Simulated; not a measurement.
cesium atom (Cs), doublet (core potentials on Cs).

Input for the program:
Input:
```yaml
crystal:
  periodic: [false, false, false]
  atoms:
    - {symbol: Cs, position_ang: [0.00000000, 0.00000000, 0.00000000]}
basis:
  gaussian:
    orbitals: def2-TZVP
hamiltonian:
  xc: pbe0
magnetization: {spin_polarized: true, initial_magnetization: 1}
accuracy: high
```

Problem. What does this run give for the number of basis functions, <S^2>, total energy?

Solution. 
The number of basis functions is 29. The <S^2> comes out as 0.750 and the total energy comes out as -20.139957 Ha.
